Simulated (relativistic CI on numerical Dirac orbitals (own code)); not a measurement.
## Electric-dipole transitions in No LXXXVI

These numbers are calculated, not measured: Dirac-Coulomb-Breit CI, orbitals from a KLI potential per configuration, model QED, unscaled Slater integrals (own radial code, finite nucleus).

CI space (outside the closed core [Ne]): 3s2 3p5, 3s2 3p4 3d, 3s 3p6, 3s 3p5 3d, 3s 3p4 3d2, 3p6 3d, 3s2 3p3 3d 4p, 3s2 3p4 4s, 3s2 3p4 4p, 3s 3p4 3d 4s, 3p6 4s, 3s2 3p4 4d, 3s2 3p4 4f, 3p6 4p, 3s 3p5 4s, 3s 3p5 4p, 3p5 3d 4p, 3s 3p5 4d, 3s 3p5 4f, 3s2 3p4 5s, 3s2 3p3 4s 4p, 3s2 3p4 5p, 3s2 3p4 5d, 3s2 3p4 5f, 3s2 3p4 5g, 3s 3p4 4s2, 3s 3p5 5s, 3s2 3p4 6s, 3s2 3p3 3d2, 3s2 3p2 3d3, 3s 3p3 3d3, 3s2 3p2 3d2 4s, 3s2 3p2 3d2 4p, 3s2 3p2 3d2 4d, 3p5 3d2, 3p4 3d3, 3p4 3d2 4s, 3p4 3d2 4p, 3p4 3d2 4d, 3s2 3p3 3d 4s, 3s 3p3 3d2 4s, 3s2 3p2 3d 4s2, 3s2 3p2 3d 4s 4p, 3s2 3p2 3d 4s 4d, 3p5 3d 4s, 3p4 3d 4s2, 3p4 3d 4s 4p, 3p4 3d 4s 4d, 3s2 3p3 4s2, 3s 3p3 3d 4s2, 3s2 3p2 4s2 4p, 3s2 3p2 4s2 4d, 3s2 3p3 4p2, 3s2 3p2 3d 4p2, 3s 3p3 3d 4p2, 3s2 3p2 4s 4p2, 3s2 3p2 4p3, 3s2 3p2 4p2 4d. Double excitations out of closed p, d and f shells are left out; levels of such configurations are missing from the list, as are those of other unlisted configurations, and high levels can miss mixing partners. These lack a partner that the ground configuration has and come out too high: 3s2 3p4 4f, 3s 3p5 4p, 3s 3p5 4d, 3s 3p5 4f, 3s2 3p4 5s.

```
λ vac (Å)                      Lower                       Upper   A (s⁻¹)  E lower (eV)  E upper (eV)
   5.5738   3s2 3p3 3d2 2G°_7/2 [12]    3s2 3p2 3d3 2F_5/2 [169]  1.11e+14        751.92       2976.32
   5.5975   3s2 3p3 3d2 2G°_9/2 [29]    3s2 3p2 3d3 2F_7/2 [285]  1.16e+14       1146.04       3361.04
   5.6014  3s2 3p3 3d2 2H°_11/2 [22]    3s2 3p2 3d3 2G_9/2 [276]  1.10e+14       1111.13       3324.56
   5.6075      3s2 3p4 3d 2F_7/2 [5]    3s2 3p3 3d2 2D°_5/2 [96]  1.17e+14        371.36       2582.39
   5.6159      3s2 3p4 3d 2D_3/2 [2]    3s2 3p3 3d2 4P°_1/2 [94]  1.23e+14        359.25       2566.97
   5.6234      3s2 3p4 3d 4F_9/2 [8]   3s2 3p3 3d2 4D°_7/2 [155]  1.01e+14        710.29       2915.07
   5.6293      3s2 3p4 3d 4D_5/2 [3]    3s2 3p3 3d2 4D°_3/2 [95]  8.70e+13        369.82       2572.29
   5.6326      3s2 3p4 3d 2D_3/2 [6]    3s2 3p3 3d2 2D°_3/2 [98]  1.14e+14        403.42       2604.61
   5.6369   3s2 3p3 3d2 2G°_9/2 [29]    3s2 3p2 3d3 2G_9/2 [281]  9.23e+13       1146.04       3345.55
   5.6415      3s2 3p4 3d 2F_7/2 [7]   3s2 3p3 3d2 2D°_5/2 [152]  8.99e+13        708.41       2906.14
   5.6435  3s2 3p3 3d2 2H°_11/2 [22]   3s2 3p2 3d3 2H_11/2 [270]  1.22e+14       1111.13       3308.08
   5.6505        3s2 3p5 2P°_3/2 [1]      3s2 3p4 3d 2P_1/2 [66]  1.36e+14          0.00       2194.23
   5.6621      3s2 3p4 3d 2F_7/2 [5]    3s2 3p3 3d2 2F°_7/2 [93]  9.27e+13        371.36       2561.07
   5.6629      3s2 3p4 3d 4D_5/2 [3]    3s2 3p3 3d2 2D°_5/2 [92]  4.78e+13        369.82       2559.24
   5.6754      3s2 3p4 3d 4F_9/2 [8]   3s2 3p3 3d2 2G°_9/2 [147]  3.60e+13        710.29       2894.86
   5.7065        3s2 3p5 2P°_3/2 [1]      3s2 3p4 3d 2P_3/2 [65]  5.38e+13          0.00       2172.67
   5.7146   3s2 3p3 3d2 2G°_7/2 [12]    3s2 3p2 3d3 2G_7/2 [157]  9.34e+13        751.92       2921.50
   5.7156      3s2 3p4 3d 4F_9/2 [8]  3s2 3p3 3d2 4G°_11/2 [139]  4.90e+13        710.29       2879.53
   5.7226      3s2 3p4 3d 2F_7/2 [7]   3s2 3p3 3d2 4F°_9/2 [135]  3.86e+13        708.41       2875.00
   5.7235        3s2 3p5 2P°_3/2 [1]      3s2 3p4 3d 2D_5/2 [64]  5.23e+13          0.00       2166.23
```

Terms are leading LS components. Brackets give the number of a level in order of energy, since labels repeat. The list gives strong lines, with weight on those to low levels, without lines whose two gauges differ by over a factor of 2.5, among the lowest 400 of 10092 levels, so that lines to higher ones, which can be the strongest, are missing. Levels whose partners in the same complex of configurations lie outside the list can be far off, and so can their lines. Rates are taken at the computed energies, electric ones in the length gauge.

At this charge energies of transitions that change n are usually good to better than 1 %, and those within a shell (Δn = 0) to a few per cent.

LS names give the leading component of a level, which can be under half, so a name can repeat, a term be missing and a line seem to break the LS rules.

Run time: the run behind this took 12 s of wall time on one thread of Arm Neoverse V2. The host was shared, so the time is rough.
